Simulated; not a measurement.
Calculated with an electronic-structure code (gas phase, PBE0-D4/def2-TZVP geometries, no zero-point term in ΔE). CBS: MP2 limit from def2 TZ/QZ plus the TZ coupled-cluster correction, frozen cores. This one scheme is used for every species. Functionals use def2-TZVPP. Each species was taken in one conformer, which may not be the lowest.

Consider the ligand exchange at the Si–C bond: `CN[SiH2]CCl` + `C=N` → `C=N[SiH2]NC` + `CCl`.

`CN[SiH2]CCl`:

Cartesian coordinates in Å:
```
C -0.105 1.800 0.642
N -0.504 0.456 1.002
Si -0.761 -0.784 -0.144
C 0.785 -1.336 -1.081
Cl 2.021 -1.890 0.087
H -0.457 2.524 1.383
H -0.563 2.074 -0.313
H 0.980 1.922 0.536
H -0.199 0.178 1.921
H -1.300 -1.967 0.570
H -1.706 -0.285 -1.183
H 1.230 -0.526 -1.660
H 0.579 -2.166 -1.759
```

`C=N`:

Z-matrix (Å, degrees):
```
C
N 1 1.261
H 1 1.096 2 124.9
H 1 1.092 2 118.8 3 -180.0
H 2 1.021 1 111.0 3 -0.0
```

`C=N[SiH2]NC`:

Z-matrix (Å, degrees):
```
Si
N 1 1.752
N 1 1.705 2 113.6
H 1 1.495 2 108.4 3 -120.0
H 1 1.482 2 106.6 3 118.7
C 2 1.257 1 122.5 3 119.3
C 3 1.447 1 123.5 2 -70.0
H 3 1.008 1 118.0 2 83.7
H 6 1.097 2 120.7 1 -179.4
H 6 1.104 2 124.0 1 0.6
H 7 1.094 3 111.0 1 -149.9
H 7 1.093 3 109.4 1 -32.0
H 7 1.097 3 113.5 1 88.0
```

`CCl`:

Z-matrix (Å, degrees):
```
C
Cl 1 1.773
H 1 1.088 2 108.6
H 1 1.087 2 108.7 3 -120.0
H 1 1.088 2 108.7 3 120.0
```

| level | ΔE (kJ/mol) |
| --- | --- |
| PBE-D4 | -46.2 |
| B2PLYP | -54.9 |
| SCS-MP2/def2-QZVPP | -53.8 |
| HF/CBS(def2) | -63.2 |

What does CCSD(T)/CBS give? (An estimate is asked.)

Computed: -49.0 kJ/mol. The listed levels differ from it by 2.8, -5.9, -4.8, -14.2 kJ/mol.

Largest T1 diagnostic among the species: 0.012.

The D4 term adds +3.1 kJ/mol with B3LYP and +1.8 kJ/mol with PBE0; it sums over pairs of atoms, weighted by their polarisabilities, and B3LYP, whose exchange is more repulsive, gets the larger term. In def2-TZVPP, CCSD(T) changes the Hartree–Fock value by +13.2 kJ/mol (the triples alone add +1.0 kJ/mol) and MP2 changes it by +9.4 kJ/mol.

B3LYP here is the variant with VWN-RPA as its local correlation; programs differ in this.

CCSD(T)/CBS has its own doubt, a few kJ/mol and more with outer-core shells, so smaller differences from it don't rank the levels.

Wall times of runs on species here (5 to 13 atoms): PBE-D4/def2-TZVPP single point (4 runs), 1.2 to 3.4 s each on 2 to 4 threads; PBE0-D4/def2-TZVPP single point (4 runs), 0.8 to 4 s each on 2 to 4 threads; PBE0-D4/def2-TZVP vibrational analysis (2 runs), 11 to 16 s each on 2 threads; CCSD(T)/def2-QZVPP single point (2 runs), 21 to 28 s each on 2 threads; MP2/def2-QZVPP single point (2 runs), 23 to 32 s each on 4 threads; CCSD(T)/def2-TZVPP single point (4 runs), 2.5 s to 4.4 min each on 2 to 4 threads. They ran on Arm Neoverse V1 or Arm Neoverse V2 (where recorded). Some hosts were shared with other jobs. The program was a development build.
